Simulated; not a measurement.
Reactions of Cl3FH2Si2 (`F[SiH2][Si](Cl)(Cl)Cl`).

Isolated molecules relaxed with PBE0-D4/def2-TZVP; ΔE leaves out vibrations. CCSD(T)/CBS is the MP2 limit (def2-TZVPP, def2-QZVPP) plus CCSD(T) − MP2 in def2-TZVPP, frozen cores. This one scheme is used for every species, atoms too. For atomizations the MP2-based limit and the directly extrapolated one differ by several kJ/mol either way, and by 10 to 25 for some Ge, Se and Sn compounds, so smaller differences from it don't rank the levels. Open shells (•) are unrestricted, without spin–orbit coupling. Spin–orbit coupling would lower the free atoms: a little for Cl, F, Si. For Ge, Se outer-core shells are correlated without core-valence functions, so the limit isn't a true one: a few kJ/mol of doubt a bond, and 10 to 20 or more in all where bonds break to atoms. Scalar relativity is left out up to krypton. One conformer a species, not always the lowest.

(1) Order these by ΔE at CCSD(T)/CBS, lowest first. (An estimate is asked.)
A. `F[SiH2][Si](Cl)(Cl)Cl` → 3 Cl• + F• + 2 H• + 2 Si•
B. `F[SiH2][Si](Cl)(Cl)Cl` + `C[SiH](F)S` → `F[SiH2][SiH](F)S` + `C[Si](Cl)(Cl)Cl`
C. `F[SiH2][Si](Cl)(Cl)Cl` + `C[SeH]` → `C[Se][SiH2]F` + `Cl[SiH](Cl)Cl`
D. `F[SiH2][Si](Cl)(Cl)Cl` → `F[SiH2]Cl` + `Cl[Si]Cl`
E. `F[SiH2][Si](Cl)(Cl)Cl` + `CBOC(C)=O` → `CC(=O)O[SiH2]F` + `CB[Si](Cl)(Cl)Cl`
F. `F[SiH2][Si](Cl)(Cl)Cl` + `[NH2][GeH3]` → `F[SiH2][NH][GeH3]` + `Cl[SiH](Cl)Cl`

Largest T1 diagnostic: 0.014, for `CBOC(C)=O`.

Answers

(1) F (-96.6 kJ/mol), C (-70.8 kJ/mol), B (-2.3 kJ/mol), E (+12.5 kJ/mol), D (+127.6 kJ/mol), A (+2674.6 kJ/mol).

Wall-clock times of runs on species here (3 to 13 atoms): PBE0-D4/def2-TZVPP single point (14 runs), 1.2 to 7.5 s each; MP2/def2-QZVPP single point (11 runs), 9 to 43 s each; PBE0-D4/def2-TZVP relaxation (14 runs), 6.5 s to 1.7 min each; PBE0-D4/def2-TZVP vibrational analysis (14 runs), 7.5 s to 4.9 min each. They ran on 2 to 4 threads of various AMD EPYC, Arm Neoverse and Intel Xeon processors (where recorded). Some hosts were shared, so the times are rough. The program was a development build.
